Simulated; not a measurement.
Reaction (substitution at a C–Si bond): `BC[SiH2]CC` + `C[N](C)[Hf]([OH])([Cl])[N](C)C` → `CC[O][Hf]([Cl])([N](C)C)[N](C)C` + `BC[SiH3]`

Calculated with an electronic-structure code (gas phase, PBE0-D4/def2-TZVP geometries, no zero-point term in ΔE). CBS: MP2 limit from def2 TZ/QZ plus the TZ coupled-cluster correction, frozen cores. Elements past krypton have def2 core potentials. For Hf outer-core shells are correlated without core-valence functions, which leaves a few kJ/mol of doubt a bond. One conformer a species, not always the lowest.

`BC[SiH2]CC`:

```xyz
16

B    -1.031   -0.789    1.780
C    -1.611   -0.442    0.409
Si   -0.625    1.054   -0.232
C     1.212    0.692   -0.346
C     1.543   -0.555   -1.160
H    -1.439   -0.256    2.772
H    -0.103   -1.543    1.881
H    -1.476   -1.205   -0.363
H    -2.646   -0.086    0.419
H    -1.160    1.379   -1.584
H    -0.863    2.227    0.654
H     1.697    1.573   -0.782
H     1.611    0.600    0.670
H     1.117   -1.453   -0.704
H     2.623   -0.711   -1.235
H     1.151   -0.486   -2.178
```

`C[N](C)[Hf]([OH])([Cl])[N](C)C`:

```xyz
22

C     2.490   -0.723   -1.325
N     1.342   -0.653   -0.452
C     1.314   -1.718    0.515
Hf    0.079    0.892   -0.800
O    -0.698    0.782   -2.566
Cl    1.322    2.914   -0.467
N    -1.400    0.723    0.560
C    -2.814    0.498    0.397
C    -1.009    0.907    1.939
H     2.493    0.106   -2.045
H     2.510   -1.658   -1.905
H     3.434   -0.654   -0.765
H     2.205   -1.703    1.160
H     1.281   -2.705    0.030
H     0.433   -1.634    1.155
H    -0.693    0.440   -3.455
H    -3.140   -0.409    0.926
H    -3.063    0.380   -0.660
H    -3.404    1.337    0.792
H    -1.233    0.018    2.547
H    -1.519    1.765    2.397
H     0.069    1.094    2.023
```

`CC[O][Hf]([Cl])([N](C)C)[N](C)C`:

```xyz
28

C     0.568    0.899   -3.238
C    -0.087   -0.451   -3.039
O    -0.014   -0.877   -1.713
Hf    0.410   -0.922    0.158
Cl    2.092   -2.555    0.672
N     1.081    0.888    0.786
C     2.331    1.333    0.215
C     0.519    1.848    1.699
N    -1.301   -1.266    1.173
C    -2.660   -1.427    0.730
C    -1.145   -1.434    2.601
H     0.099    1.651   -2.599
H     0.474    1.221   -4.278
H     1.631    0.854   -2.991
H     0.392   -1.201   -3.680
H    -1.142   -0.403   -3.336
H     2.214    2.262   -0.362
H     2.748    0.578   -0.464
H     3.091    1.511    0.989
H    -0.425    1.482    2.110
H     1.198    2.054    2.540
H     0.316    2.810    1.204
H    -3.053   -2.423    0.981
H    -2.727   -1.303   -0.353
H    -3.327   -0.687    1.197
H    -1.724   -0.689    3.165
H    -1.466   -2.431    2.932
H    -0.094   -1.322    2.900
```

`BC[SiH3]`:

Z-matrix (Å, degrees):
```
C
Si 1 1.896
B 1 1.532 2 106.4
H 1 1.094 2 104.2 3 -121.9
H 1 1.094 2 104.4 3 122.1
H 2 1.486 1 111.0 3 -59.0
H 2 1.486 1 110.8 3 62.0
H 2 1.486 1 108.7 3 -178.5
H 3 1.198 1 120.6 2 88.6
H 3 1.198 1 120.7 2 -87.3
```

```json
{"species": "`BC[SiH2]CC`", "HF/def2-QZVPP energy (Eh)": "-433.70205"}
{"species": "`C[N](C)[Hf]([OH])([Cl])[N](C)C`", "HF/def2-QZVPP energy (Eh)": "-850.17437"}
{"species": "`CC[O][Hf]([Cl])([N](C)C)[N](C)C`", "HF/def2-QZVPP energy (Eh)": "-928.26544"}
{"species": "`BC[SiH3]`", "HF/def2-QZVPP energy (Eh)": "-355.59201"}
```

Work out ΔE.

ΔE = (-928.26544) + (-355.59201) − (-433.70205) − (-850.17437) = 0.01897 Eh = +11.9 kcal/mol. CCSD(T)/CBS gives +15.7 kcal/mol.

Largest T1 diagnostic among the species: 0.014.

In def2-TZVPP, CCSD(T) changes the Hartree–Fock value by +2.1 kcal/mol (the triples alone add −0.1 kcal/mol) and MP2 changes it by +3.9 kcal/mol.

Wall-clock times of runs on species here (10 to 28 atoms): PBE0-D4/def2-TZVPP single point (4 runs), 2.6 to 4.9 s each on 2 to 11 threads, plus one NVIDIA H100 GPU for 2 of the runs; MP2/def2-QZVPP single point (4 runs), 7 to 49 s each on 2 to 11 threads, plus one NVIDIA H100 GPU for 2 of the runs; CCSD(T)/def2-TZVPP single point (4 runs), 42 s to 21 min each on 2 to 11 threads, plus one NVIDIA H100 GPU for 2 of the runs; PBE0-D4/def2-TZVP relaxation (4 runs), 18 s to 2.3 min each on 2 to 11 threads, plus one NVIDIA H100 GPU for 2 of the runs; PBE0-D4/def2-TZVP vibrational analysis, 96 s on 2 threads. They ran on AMD EPYC 7R13 or Arm Neoverse V1 (where recorded). Some hosts and some GPUs were shared, and the program was a development build.
